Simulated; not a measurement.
C3H8GaN can be A, `C=CN[CH2][GaH2]`, or B, `C=[C](N)[GaH][CH3]`.

Program: an electronic-structure code. Geometries: PBE0-D4/def2-TZVP. ΔE: electronic, gas phase. CCSD(T)/CBS is the MP2 limit (def2-TZVPP, def2-QZVPP) plus CCSD(T) − MP2 in def2-TZVPP, frozen cores. DFT in def2-TZVPP. B3LYP here is the variant with VWN-RPA as its local correlation; programs differ in this. For Ga outer-core shells are correlated without core-valence functions, which leaves a few kJ/mol of doubt a bond. Scalar relativity is left out up to krypton. Each species was taken in one conformer, which may not be the lowest.

A:

Z-matrix (Å, degrees):
```
C
Ga 1 2.267
C 1 1.391 2 94.3
H 1 1.088 2 83.2 3 -117.7
H 1 1.082 2 124.6 3 127.4
C 2 2.069 1 77.9 3 42.8
H 2 1.579 1 108.2 3 159.3
H 2 1.582 1 109.5 3 -67.3
N 3 1.318 1 121.0 2 -40.0
H 3 1.087 1 122.3 2 133.7
H 6 1.090 2 117.3 1 -158.1
H 6 1.096 2 110.3 1 77.4
H 9 1.006 3 119.5 1 177.7
```

B:

```xyz
13

C     0.108   -0.912   -1.459
C     0.013    0.351   -1.010
N    -0.082    1.447   -1.846
Ga   -0.052    0.630    0.935
C    -0.148   -0.884    2.178
H     0.118   -1.747   -0.771
H     0.165   -1.153   -2.520
H     0.186    1.320   -2.811
H     0.186    2.339   -1.468
H     0.007    2.123    1.453
H    -0.203   -1.844    1.664
H    -1.026   -0.783    2.822
H     0.728   -0.888    2.833
```

(1) Which isomer does CCSD(T)/CBS put lower? Give the gap. (An estimate is asked.)

(2) Give E(B) − E(A) in kJ/mol with CCSD(T)/def2-TZVPP, B3LYP, HF/def2-TZVPP, r2SCAN-D4, ωB97M-V, PBE0-D4, PBE-D4. (Estimate.)

Largest T1 diagnostic: 0.015.

Answers

(1) The program gave: B, by 43.9 kJ/mol.

(2) The calculation gave: CCSD(T)/def2-TZVPP -38.6, B3LYP -48.1, HF/def2-TZVPP -59.4, r2SCAN-D4 -30.1, ωB97M-V -37.8, PBE0-D4 -31.3, PBE-D4 -30.2. None reverses the order clearly.

In def2-TZVPP, CCSD(T) changes the Hartree–Fock value by +20.8 kJ/mol (the triples alone add +5.0 kJ/mol) and MP2 changes it by +20.9 kJ/mol. The D4 term adds +6.4 kJ/mol with B3LYP and +3.1 kJ/mol with PBE0; it sums over pairs of atoms, weighted by their polarisabilities, and B3LYP, whose exchange is more repulsive, gets the larger term.

Wall-clock times of runs on species here (13 atoms): PBE0-D4/def2-TZVPP single point (2 runs), 3 to 3.6 s each; PBE-D4/def2-TZVPP single point (2 runs), 3 to 7 s each; r2SCAN-D4/def2-TZVPP single point (2 runs), 4.9 to 6.5 s each; wB97M-V/def2-TZVPP single point (2 runs), 3.9 to 9 s each; MP2/def2-QZVPP single point (2 runs), 6 to 8 s each; PBE0-D4/def2-TZVP relaxation (2 runs), 21 to 38 s each. They ran on one NVIDIA H100 GPU, with 2 threads of AMD EPYC 7R13. The hosts and some GPUs were shared, so the times are rough. The program was a development build.
